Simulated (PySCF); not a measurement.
**A series of derivatives of [SiH3][O][GeH3]**

Parent skeleton `[SiH3:1][O:2][GeH3:3]`; one hydrogen on atom 1 is replaced by X. Hydrogens on one atom are averaged.

Computed data (PySCF 2.14.0 with density-fitted response routines): coordinates at the PBE0-D3(BJ)/def2-SVP level, NMR shieldings at PBE0/pcSseg-1/GIAO. Relativity neglected, no solvent, a single conformation, one averaged value for each set of equivalent atoms.

Shifts are taken against calculated references (same method and geometry level): 29Si (σ = 351.99 ppm) and 1H (σ = 31.27 ppm) vs TMS; 17O (σ = 334.56 ppm) against H2O; 73Ge (σ = 1330.28 ppm) against GeMe4.

Parent (X = H): Si1 -31.4, O2 -17.7, Ge3 -70.8, H(Si1) 5.01, H(Ge3) 5.15 ppm. Effects are Δδ = δ(X) − δ(H), positive for deshielding.

Task: Order these by the shift of Si1, most shielded first.
A. X = CH=NMe
B. X = allyl
C. X = Ph
D. X = CCl3

Result: A (-6.4 ppm), C (+3.2 ppm), D (+6.4 ppm), B (+22.8 ppm).

Task: Order these by the shift of H(Si1), most shielded first.
A. X = allyl
B. X = CH=NMe
C. X = CCl3

Result: C (-0.27 ppm), A (-0.05 ppm), B (+0.49 ppm).

Experimental scales use liquid or dissolved standards, which lie at an offset from isolated H2O (liquid H2O: subtract about 36 ppm).

Time and hardware: 5 timed runs behind this (PBE0/pcSseg-1 NMR shielding; inputs of 9 to 19 atoms) needed 12 to 75 s of wall time each (median 26 s), on one thread of various AMD EPYC and Arm Neoverse processors. The hosts were shared, so the times are rough.
